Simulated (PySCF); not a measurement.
A series of related molecules.

All values: B3LYP/def2-SVPD (PySCF) at GFN2-xTB geometries, gas phase, one conformer each. Core orbitals are frozen in the response; Δα² is half the sum of the squared differences of the principal polarisabilities.

(1) Rank by HOMO energy, highest first.
A. `ClCC[SiH2]C(Cl)Cl`
B. `[H]/N=C\CC[SiH2]C(Cl)Cl`
C. `SCC[SiH2]C(Cl)Cl`

(2) Rank by polarisability anisotropy Δα, highest first.
A. `[CH3:1][CH2:2][CH2:3][SiH2:4][CH:5]([Cl:6])[Cl:7]` with C1–C2–C3–Si4 180°, C2–C3–Si4–C5 180°, C3–Si4–C5–Cl6 60°
B. `[CH3:1][CH2:2][SiH2:3][CH:4]([Cl:5])[Cl:6]` with C1–C2–Si3–C4 180°, C2–Si3–C4–Cl5 60°
C. `[Cl:1][CH2:2][CH2:3][SiH2:4][CH:5]([Cl:6])[Cl:7]` with Cl1–C2–C3–Si4 -49°, C2–C3–Si4–C5 93°, C3–Si4–C5–Cl6 177°
D. `[H]/[N:1]=[CH:2]\[CH2:3][CH2:4][SiH2:5][CH:6]([Cl:7])[Cl:8]` with N1–C2–C3–C4 -124°, C2–C3–C4–Si5 63°, C3–C4–Si5–C6 -175°, C4–Si5–C6–Cl7 60°

(3) Rank by HOMO–LUMO gap, lowest first.
A. `[H]/N=C\CC[SiH2]C(Cl)Cl`
B. `CCC[SiH2]C(Cl)Cl`
C. `C(Cl)C[SiH2]C(Cl)Cl`
D. `SCC[SiH2]C(Cl)Cl`

Answers

(1) C (-6.62 eV), B (-7.30 eV), A (-7.86 eV).

(2) D (3.73 Å³), C (2.92 Å³), A (2.50 Å³), B (2.19 Å³).

(3) D (5.82 eV), A (6.55 eV), B (7.24 eV), C (7.41 eV).

All values together:

```
                 SMILES                    change     formula  μ (D)  HOMO (eV)  LUMO (eV)  α (Å³)  Δα (Å³)  electrons  α per electron (Å³)
        CC[SiH2]C(Cl)Cl                    parent   C3H8Cl2Si   1.80      -7.84      -0.60   13.66     2.19         74                0.185
      ClCC[SiH2]C(Cl)Cl     H on C replaced by Cl   C3H7Cl3Si   3.30      -7.86      -0.45   15.51     2.92         90                0.172
       SCC[SiH2]C(Cl)Cl     H on C replaced by SH  C3H8Cl2SSi   2.30      -6.62      -0.80   16.84     2.86         90                0.187
[H]/N=C\CC[SiH2]C(Cl)Cl  H on C replaced by CH=NH  C4H9Cl2NSi   1.83      -7.30      -0.75   16.23     3.73         88                0.184
       CCC[SiH2]C(Cl)Cl    H on C replaced by CH3  C4H10Cl2Si   1.89      -7.82      -0.58   15.51     2.50         82                0.189
```

Conformers: `[CH3:1][CH2:2][SiH2:3][CH:4]([Cl:5])[Cl:6]` with C1–C2–Si3–C4 180°, C2–Si3–C4–Cl5 60°; `[Cl:1][CH2:2][CH2:3][SiH2:4][CH:5]([Cl:6])[Cl:7]` with Cl1–C2–C3–Si4 -49°, C2–C3–Si4–C5 93°, C3–Si4–C5–Cl6 177°; `[SH:1][CH2:2][CH2:3][SiH2:4][CH:5]([Cl:6])[Cl:7]` with H–S1–C2–C3 62°, S1–C2–C3–Si4 172°, C2–C3–Si4–C5 60°, C3–Si4–C5–Cl6 48°; `[H]/[N:1]=[CH:2]\[CH2:3][CH2:4][SiH2:5][CH:6]([Cl:7])[Cl:8]` with N1–C2–C3–C4 -124°, C2–C3–C4–Si5 63°, C3–C4–Si5–C6 -175°, C4–Si5–C6–Cl7 60°; `[CH3:1][CH2:2][CH2:3][SiH2:4][CH:5]([Cl:6])[Cl:7]` with C1–C2–C3–Si4 180°, C2–C3–Si4–C5 180°, C3–Si4–C5–Cl6 60°.

Question: Give the shifts from the parent, `CC[SiH2]C(Cl)Cl`.

Answer: 
```csv
SMILES,change in μ (D),change in HOMO (eV),change in LUMO (eV),change in mean α (Å³)
ClCC[SiH2]C(Cl)Cl,+1.50,-0.02,+0.15,+1.85
SCC[SiH2]C(Cl)Cl,+0.50,+1.22,-0.20,+3.18
[H]/N=C\CC[SiH2]C(Cl)Cl,+0.03,+0.54,-0.15,+2.57
CCC[SiH2]C(Cl)Cl,+0.09,+0.02,+0.02,+1.85
```

Cost: 5 timed runs behind this (TDDFT B3LYP/def2-SVPD; inputs of 14 to 17 atoms) took 57 s to 2.1 min of wall time each (median 84 s), on one thread of Arm Neoverse N1. The hosts were shared with other jobs.
